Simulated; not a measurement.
Start from `CSC(C)C` and change one atom or group to get `BNC(C)C`.

PBE0-D4/def2-TZVP geometries, multiplicity 1. Each molecule was computed in one conformer, which needn't be the lowest.

```
                                      property  `CSC(C)C`
             HOMO energy (PBE/def2-TZVPP) / eV      -4.97
zero-point energy (PBE0-D4/def2-TZVP) / kJ/mol      348.1
         HOMO energy (ωB97M-V/def2-TZVPP) / eV      -8.43
           HOMO–LUMO gap (PBE/def2-TZVPP) / eV       5.05
           LUMO energy (B3LYP/def2-TZVPP) / eV       0.66
       HOMO–LUMO gap (ωB97M-V/def2-TZVPP) / eV      10.93
```

Task: Give the same properties after the change, and the shifts. (Estimate.)

Result: Computed: 
| property | `BNC(C)C` | shift |
| --- | --- | --- |
| HOMO energy (PBE/def2-TZVPP) / eV | -6.57 | -1.60 |
| zero-point energy (PBE0-D4/def2-TZVP) / kJ/mol | 349.7 | 1.6 |
| HOMO energy (ωB97M-V/def2-TZVPP) / eV | -10.18 | -1.75 |
| HOMO–LUMO gap (PBE/def2-TZVPP) / eV | 5.90 | 0.85 |
| LUMO energy (B3LYP/def2-TZVPP) / eV | 0.03 | -0.63 |
| HOMO–LUMO gap (ωB97M-V/def2-TZVPP) / eV | 12.21 | 1.28 |

With PBE0 the HOMO falls by 1.64 eV and the LUMO falls by 0.70 eV, so the gap widens by about 0.94 eV. PBE moves the HOMO by -1.60 eV and ωB97M-V by -1.75 eV.

B3LYP here is the variant with VWN-RPA as its local correlation; programs differ in this.

Positive LUMOs are unbound, so they and the gaps depend on the basis.

Wall-clock times of runs on species here (15 atoms): PBE0-D4/def2-TZVPP single point (2 runs), 2.7 to 4.2 s each; B97M-V/def2-TZVPP single point (2 runs), 8.5 to 12 s each; PBE0-D4/def2-TZVP relaxation (2 runs), 14 to 36 s each; PBE0-D4/def2-TZVP vibrational analysis (2 runs), 2.9 to 4.4 min each. They ran on 4 threads of Arm Neoverse V1 or Arm Neoverse V2. The hosts were shared with other jobs. The program was a development build.
